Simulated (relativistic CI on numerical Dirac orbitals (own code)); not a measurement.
Energy levels of Md XII

Computed by Dirac-Coulomb-Breit CI, separate exchange-only KLI orbitals for each configuration, a model potential for QED, unscaled Slater integrals (own radial code, finite nucleus).

CI space (outside the closed core [Xe] 4f14 5d10): 5f⁴6s²6p⁶, 5f⁵6s²6p⁵, 5f⁵6s6p⁶, 5f³6s²6p⁶6d, 5f³6s²6p⁶5g, 5f³6s²6p⁶7s, 5f²6s²6p⁶6d7s. Levels of other configurations are missing.

```tsv
No.	Configuration	Term	J	E (eV)	%	Landé g	Lifetime (s)
1	5f⁵6s²6p⁵	⁷H	3	0.0000	24	0.883	
2	5f⁵6s²6p⁵	⁷H	2	0.1969	28	0.534	3.30e+00
3	5f⁵6s²6p⁵	⁷H	4	0.9517	37	1.043	2.85e-02
4	5f⁵6s²6p⁵	⁷G	1	1.1792	55	-0.115	3.93e-02
5	5f⁵6s²6p⁵	⁷H	5	1.8582	47	1.170	2.58e-02
6	5f⁵6s²6p⁵	⁷D	3	1.9440	15	1.325	1.78e-02
7	5f⁵6s²6p⁵	³H	4	1.9732	15	1.028	7.32e-02
8	5f⁵6s²6p⁵	⁷D	2	2.0788	45	1.614	2.53e-02
9	5f⁵6s²6p⁵	⁷D	1	2.2312	67	2.582	1.81e-01
10	5f⁵6s²6p⁵	⁵H	3	2.5831	27	0.944	3.61e-03
11	5f⁵6s²6p⁵	⁷H	6	2.6173	47	1.231	4.58e-02
12	5f⁵6s²6p⁵	⁷G	2	2.7705	37	0.700	4.23e-03
13	5f⁵6s²6p⁵	⁷G	5	3.1225	27	1.204	2.04e-02
14	5f⁵6s²6p⁵	⁷F	4	3.2485	24	1.342	1.08e-02
15	5f⁵6s²6p⁵	⁷H	7	3.2774	39	1.250	9.05e-02
16	5f⁵6s²6p⁵	³D	1	3.5858	27	0.597	8.14e-03
17	5f⁵6s²6p⁵	⁵D	0	3.6885	62		1.22e-02
18	5f⁵6s²6p⁵	⁷H	8	3.7997	24	1.213	3.29e-01
19	5f⁵6s²6p⁵	⁵G	3	3.8044	19	1.022	3.85e-03
20	5f⁵6s²6p⁵	⁷G	6	3.8396	33	1.251	6.73e-02
21	5f⁵6s²6p⁵	⁵I	4	3.8500	21	1.048	1.27e-02
22	5f⁵6s²6p⁵	⁵D	1	3.9618	28	0.796	1.57e-02
23	5f⁵6s²6p⁵	⁵H	7	3.9684	25	1.165	2.01e+00
24	5f⁵6s²6p⁵	⁷G	2	3.9873	26	1.079	3.49e-03
25	5f⁵6s²6p⁵	⁷G	4	4.2289	19	1.129	5.92e-03
26	5f⁵6s²6p⁵	⁵I	5	4.3683	29	1.153	1.82e-02
27	5f⁵6s²6p⁵	⁷D	3	4.4372	25	1.299	5.02e-03
28	5f⁵6s²6p⁵	⁵K	9	4.5781	23	1.119	2.98e-01
29	5f⁵6s²6p⁵	⁵G	3	4.7277	32	0.964	4.03e-03
30	5f⁵6s²6p⁵	⁵H	5	4.7345	19	1.189	3.42e-02
```

Energies count from the lowest computed level; lifetimes are radiative, by E1, M1, E2, M2 decay to levels of this space only.

The mean weight of the leading LS term, summed over parents, in these 30 levels is 32 %, and that of the leading jj configuration (from the same eigenvectors) 59 %, so jj coupling describes them better and the LS labels are nominal.

At this charge energies of transitions that change n are usually good to better than 1 %, and those within a shell (Δn = 0) to a few per cent. Terms inside the open d or f shell come out 10 to 20 % too wide with unscaled integrals. Levels and lines within the n = 5 or 6 shells can be off by up to 10 % or somewhat more, and those that change n by about 2 %, since core polarisation is missing. The computed lowest level isn't the tabulated ground level, which NIST ASD gives as 5f4 5I4.

LS names give the leading component of a level, which can be under half, so a name can repeat, a term be missing and a line seem to break the LS rules.

The calculation behind this took 3.3 s on one thread (processor not recorded).
